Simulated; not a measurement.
Isolated molecules relaxed with PBE0-D4/def2-TZVP; ΔE leaves out vibrations. CCSD(T)/CBS adds triple-zeta CCSD(T) − MP2 to the extrapolated MP2 energy (def2 sets, frozen cores). Functionals use def2-TZVPP. For Se outer-core shells are correlated without core-valence functions, which leaves a few kJ/mol of doubt a bond. Scalar relativity is left out up to krypton. One conformer a species, not always the lowest. Close contacts that the SMILES don't draw, and that count in the energies: Se···B 2.35 Å in `CBC[SeH]`.

`CBC1[SiH2][SiH2]1` + `C[SeH]` → `CBC[SeH]` + `C1[SiH2][SiH2]1`  (formal exchange of groups at a B–C bond)

```csv
species,PBE-D4 energy (Eh)
`CBC1[SiH2][SiH2]1`,-685.03311
`C[SeH]`,-2441.65623
`CBC[SeH]`,-2506.35103
`C1[SiH2][SiH2]1`,-620.33128
```

Work out ΔE.

ΔE = (-2506.35103) + (-620.33128) − (-685.03311) − (-2441.65623) = 0.00703 Eh = +4.4 kcal/mol. CCSD(T)/CBS gives +6.1 kcal/mol.

Largest T1 diagnostic among the species: 0.013.

Leaving LDA and LC-ωPBE aside and taking each functional with its dispersion term where it has one, the values, not all of them listed here, spread over 3.3 kcal/mol, from revPBE-D4 to BHLYP-D4. LDA lies −1.0 kcal/mol from PBE without D4. In def2-TZVPP, CCSD(T) changes the Hartree–Fock value by −4.1 kcal/mol (the triples alone add −0.6 kcal/mol) and MP2 changes it by −4.3 kcal/mol. From PBE to PBE0 (25 % exact exchange), in def2-TZVPP and without D4, ΔE moves by +1.0 kcal/mol.

Wall-clock times of runs on species here (6 to 14 atoms): revPBE-D4/def2-TZVPP single point (4 runs), 1.3 to 2.6 s each; LC-wPBE/def2-TZVPP single point (3 runs), 2.4 to 3.3 s each; PBE0-D4/def2-TZVP relaxation (4 runs), 9.5 to 64 s each; PBE0-D4/def2-TZVP vibrational analysis (4 runs), 43 s to 3.6 min each. They ran on 2 to 4 threads of AMD EPYC 7B13 or Arm Neoverse V2 (where recorded). Some hosts were shared with other jobs. The program was a development build.
